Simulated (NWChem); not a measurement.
# C3H3NOSi; SMILES N#CC1=C[SiH2]O1

```xyz
9

N     -0.0993    -3.0252     0.0000
C     -0.0263    -1.8690     0.0000
C      0.0948    -0.4393     0.0000
C      1.1994     0.3464     0.0000
Si    -0.0315     1.7292     0.0000
O     -1.0527     0.3100     0.0000
H      2.2457     0.0543     0.0000
H     -0.2181     2.5459     1.2269
H     -0.2181     2.5459    -1.2269
```
Atoms are numbered in this order, from 1.

Results from NWChem. The geometry was optimised at PBE0/def2-SVP. Level: PBE0/def2-SVP with SMD (1 M gas to 1 M solution), gas-phase geometry. Reactions with the solvent are ignored.

For solvent water:

```
Property                                     Result
-------------------------------------------  ------
solvation free energy (kcal/mol)               -1.2
cavity-dispersion-structure term (kcal/mol)     5.3
dipole in solution (D)                         5.90
```

**Question.** Estimate the same quantities for solvent toluene.

**Answer.** The solvation free energy (kcal/mol) is -2.6 and the cavity-dispersion-structure term (kcal/mol) comes out as 0.3. The dipole in solution (D) is 5.18.
